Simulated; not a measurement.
CH$_{5}$FNSTa, SMILES `[CH3][Ta]([NH2])([F])=[S]`. Charge 0, multiplicity 1. Ta: def2 effective core potential.

Z-matrix (Å, degrees):
```
C
Ta 1 2.145
H 1 1.096 2 109.6
H 1 1.093 2 111.9 3 -119.6
H 1 1.097 2 110.4 3 119.4
N 2 1.955 1 105.7 3 179.1
F 2 1.877 1 106.6 3 -58.4
S 2 2.160 1 105.7 3 64.8
H 6 1.012 2 123.4 1 75.6
H 6 1.009 2 126.0 1 -109.8
```

(1) List the harmonic frequencies (cm⁻¹, unscaled) at PBE0-D4/def2-TZVP. (An estimate is asked.)

(2) Is this a minimum?

(3) Give the ideal-gas thermochemistry at 298.15 K and 1 bar (rigid rotor, harmonic oscillator; point group C1, symmetry number 1).

Answers

(1) The program gave: 145, 145, 156, 168, 174, 183, 348, 522, 529, 537, 569, 586, 628, 677, 704, 1201, 1411, 1417, 1541, 3022, 3104, 3132, 3561, 3662.

(2) Yes, all 24 modes are real.

(3) Zero-point energy 168.2 kJ/mol; H(298) − E = 192.5 kJ/mol; entropy 379.7 J/(mol·K), of which translation 178.4, rotation 116.6, vibration 84.7; G(298) − E = 79.3 kJ/mol.

Wall-clock times of runs on this molecule (10 atoms): PBE0-D4/def2-TZVP relaxation, 31 s; PBE0-D4/def2-TZVP vibrational analysis, 3 min. They ran on 4 threads of Arm Neoverse V1. The hosts were shared with other jobs. The program was a development build.
